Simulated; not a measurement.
All-electron atom: the bohrium ion Bh4+ in [Rn] 5f14 6d3 (the NIST ground configuration). Method: Dirac Kohn-Sham, PBE, spin-unpolarised, spherical densities, finite nucleus; open shells fill j = l - 1/2 first; Fermi nuclear charge, rms radius 5.97 fm (estimated from 0.836 A^(1/3) + 0.57 fm); computed with a radial shooting solver on a logarithmic mesh with Libxc functionals.

Radial electron density D(r) = 4 pi r^2 rho(r):

r (bohr)   D(r) (e/bohr)
0.0009991          55.08
0.001343           74.71
0.001821           99.22
0.002467           126.8
0.003317           153.6
0.004496           175.6
0.006044           185.4
0.008192           180.1
0.01101            165.3
0.01493            157.4
0.02007            173.5
0.0272             205.2
0.03686            212.0
0.04956            185.0
0.06716            183.1
0.0903             214.8
0.1224             186.8
0.1645             146.1
0.223              166.2
0.2998             124.2
0.4063             67.32
0.5507             64.69
0.7404             47.52
1.003              26.42
1.349              13.51
1.828              4.898
2.458              1.191
3.331             0.1590
4.479           0.009021
6.07           0.0001122

D(r) has 5 maxima, at r = 0.00634, 0.0332, 0.0955, 0.228, 0.525 bohr, and minima at 0.0145, 0.0586, 0.166, 0.454 bohr, inside which lie 2.19, 10.67, 30.42, 63.59 electrons.

Cost: the calculation behind this took 0.19 s of wall time on one thread (processor not recorded).
